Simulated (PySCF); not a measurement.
Isomers of C7H4FNO, mass 137.028 u with the commonest isotopes. Method: PBE0/pcSseg-1 in PySCF (dipole) on a GFN2-xTB geometry, gas phase. One conformer each, none proved a minimum here; rigid rotors.

Task: Order these by radius of gyration √(Σ m r²/M), smallest first.
A. `[O:1]=[C:2]=[N:3][c:4]1[cH:5][cH:6][cH:7][c:8]([F:9])[cH:10]1` with C2–N3–C4–C5 0°
B. `[O:1]=[C:2]=[N:3][c:4]1[cH:5][cH:6][cH:7][cH:8][c:9]1[F:10]` with C2–N3–C4–C5 180°
C. `Fc1cccc2cnoc12`
D. `N#CC1=C[C@@H]2C=C(F)[C@H]1O2`
E. `[O:1]=[C:2]=[N:3][c:4]1[cH:5][cH:6][c:7]([F:8])[cH:9][cH:10]1` with C2–N3–C4–C5 179°

Result: C (2.020 Å), D (2.049 Å), B (2.254 Å), A (2.477 Å), E (2.539 Å).

Task: Order these by dipole moment, smallest first.
A. `N#CC1=C[C@@H]2C=C(F)[C@H]1O2`
B. `FC1=C2C=COC2=CN=C1`
C. `[O:1]=[C:2]=[N:3][c:4]1[cH:5][cH:6][cH:7][cH:8][c:9]1[F:10]` with C2–N3–C4–C5 180°
D. `[O:1]=[C:2]=[N:3][c:4]1[cH:5][cH:6][c:7]([F:8])[cH:9][cH:10]1` with C2–N3–C4–C5 179°
E. `[O:1]=[C:2]=[N:3][c:4]1[cH:5][cH:6][cH:7][c:8]([F:9])[cH:10]1` with C2–N3–C4–C5 0°
F. `Fc1cccc2cnoc12`

Result: D (1.00 D), E (2.06 D), B (2.84 D), C (3.30 D), F (3.97 D), A (4.19 D).

Task: Order these by rotational constant A, largest first.
A. `[O:1]=[C:2]=[N:3][c:4]1[cH:5][cH:6][cH:7][cH:8][c:9]1[F:10]` with C2–N3–C4–C5 180°
B. `Fc1cncc2occc12`
C. `Fc1cccc2cnoc12`
D. `[O:1]=[C:2]=[N:3][c:4]1[cH:5][cH:6][cH:7][c:8]([F:9])[cH:10]1` with C2–N3–C4–C5 0°
E. `[O:1]=[C:2]=[N:3][c:4]1[cH:5][cH:6][c:7]([F:8])[cH:9][cH:10]1` with C2–N3–C4–C5 179°

Result: E (5338 MHz), D (3605 MHz), A (3137 MHz), B (2300 MHz), C (2234 MHz).

| SMILES | point group | Ia (u·Å²) | Ib (u·Å²) | Ic (u·Å²) | κ | μa (D) | μb (D) | μc (D) |
| --- | --- | --- | --- | --- | --- | --- | --- | --- |
| O=C=Nc1ccc(F)cc1 | Cs | 94.68 | 788.54 | 883.21 | -0.97 | 1.00 | 0.06 | 0.00 |
| O=C=Nc1ccccc1F | Cs | 161.08 | 534.98 | 696.06 | -0.82 | 3.25 | 0.56 | 0.00 |
| Fc1cccc2cnoc12 | Cs | 226.21 | 332.97 | 559.18 | -0.08 | 1.32 | 3.75 | 0.00 |
| O=C=Nc1cccc(F)c1 | Cs | 140.19 | 700.82 | 841.01 | -0.92 | 1.07 | 1.76 | 0.00 |
| N#CC1=C[C@@H]2C=C(F)[C@H]1O2 | C1 | 229.33 | 399.12 | 522.33 | -0.52 | 3.21 | 2.25 | 1.50 |
| Fc1cncc2occc12 | Cs | 219.77 | 341.43 | 561.20 | -0.17 | 2.41 | 1.50 | 0.00 |

Cost: 6 timed runs behind this (PBE0/pcSseg-1 NMR shielding; inputs of 14 atoms) took 29 to 58 s of wall time each (median 38 s), on one thread of various Arm Neoverse and Intel Xeon processors (where recorded). Some hosts were shared with other jobs, which can slow a run.
